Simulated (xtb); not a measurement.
C4H12O3Si (SMILES CO[Si](C)(OC)OC), singlet, geometry from GFN2-xTB, atoms displaced at random by about 0.06 Å a coordinate; GFN2-xTB in xtb 6.7.1.

Starting point, a job that works:

Here is a job for xtb.
```
$ xtb mol.xyz --gfn 2 --chrg 0 --uhf 0 --opt --json

# file mol.xyz
20

C     -2.33695816    -1.23595063    -0.35710111
O     -1.44926095    -0.17617780    -0.47635233
Si    -0.00749317     0.01527014     0.02548450
C     -0.00557431     0.02830737     2.08085266
O      0.58971148     1.39087933    -0.34261508
C      0.05096840     2.62531040    -0.36968669
O      0.77613112    -1.24385644    -0.42352188
C      2.24399852    -1.47782553    -0.36820616
H     -1.88302952    -2.23530176    -0.56590435
H     -2.69287536    -1.41618195     0.68229923
H     -3.19179704    -1.05469954    -1.03089116
H     -0.64002346     0.70203181     2.30748798
H      1.00721065     0.43882042     2.52049024
H     -0.20623412    -0.85420415     2.46188222
H     -1.03410344     2.63466701    -0.83395563
H      0.73335671     3.34327537    -1.18843333
H      0.11614720     3.17353816     0.61686081
H      2.86367915    -0.53947419    -0.62008165
H      2.44114697    -2.24768757    -0.94295383
H      2.50813472    -1.62750234     0.69159335
```

It converges to -28.72703 Eh.

Edit:
```diff
-$ xtb mol.xyz --gfn 2 --chrg 0 --uhf 0 --opt --json
+$ xtb mol.xyz --gfn 2 --chrg 0 --uhf 0 --opt --charge=0 --json
```

Q: What happens when this is run?

A: An option is misspelt. The program ignores the option; the run is otherwise unchanged.

Edit:
```diff
-$ xtb mol.xyz --gfn 2 --chrg 0 --uhf 0 --opt --json
+$ xtb mol.xyz --gfn 2 --chrg 0 --uhf 0 --opt --alpb etther --json
```

Q: Predict the outcome of the edited job.

A: The solvent name is misspelt. The program stops before any SCF cycle: `-1- solv_model_loadInternalParam: solvent: 'etther' is not parametrized`.

Edit:
```diff
-$ xtb mol.xyz --gfn 2 --chrg 0 --uhf 0 --opt --json
+$ xtb mol.xyz --gfn 3 --chrg 0 --uhf 0 --opt --json
```

Q: What happens when this is run?

A: --gfn 3 names no method. The program accepts it and gives the same energy as the correct input, -28.72703 Eh, so here the slip does no harm.
